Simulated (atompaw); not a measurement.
**Building the PAW (atompaw) potential for uranium (PBE, scalar-relativistic).**

atompaw 4.2.0.5 input, output lines left out:

```
U 92
GGA-PBE scalarrelativistic loggrid 2001 logderivrange -4 5 226
7 7 6 5 0 0
7 1 0
6 2 1
5 3 3
0 0 0
c
c
c
c
c
c
v
c
c
c
c
v
v
c
c
c
v
c
v
3
3.00 2.40 2.00 2.55
y
1.6
n
n
y
3.35
n
y
1.15
n
custom polynom gramschmidtortho besselshape
bessel
3.00
3.00
2.25
3.00
1.20
3.00
1.45
3.00
```

All-electron outer shells of the reference configuration (PBE, scalar-relativistic, ld1.x):

| shell | level (eV) | outermost node (bohr) | outermost maximum (bohr) |
| --- | --- | --- | --- |
| 5d | -98.98 | 0.43 | 0.80 |
| 6s | -47.86 | 0.78 | 1.35 |
| 6p | -23.24 | 0.89 | 1.61 |
| 7s | -4.23 | 1.75 | 3.50 |
| 5f | -3.34 | 0.44 | 1.05 |
| 6d | -2.33 | 1.07 | 2.41 |
| 7p | -1.15 | 2.22 | 4.97 |

Question: Does the generator finish with these settings?

Answer: Yes, a potential is produced.

Question: Estimate the cutoffs (Ry, on a coarse ladder) from which the occupation-weighted sum of valence levels, in a spherical-Bessel basis at the reference potential, stays within 10 and 1 mRy of its value at 400 Ry.

Answer: 80 Ry and 110 Ry.

Question: What does a ghost test show?

Answer: Ghost states, extra bound levels that the all-electron valence spectrum of the same l lacks: s at -62.9 eV, d at -7.3 eV. A true bound ghost makes a file unfit for plane-wave use.

Question: Is the overlap operator S = 1 + Σ q|β⟩⟨β| positive definite (Bessel basis up to 400 Ry)?

Answer: Yes: its lowest eigenvalue is 0.25 (s channel).

Question: Which valence shell sets the plane-wave cutoff?

Answer: 5f: its level needs 90 Ry to come within 1 mRy, against 70 Ry for 6d.

The atompaw run behind this took 26 s on one thread (processor not recorded).
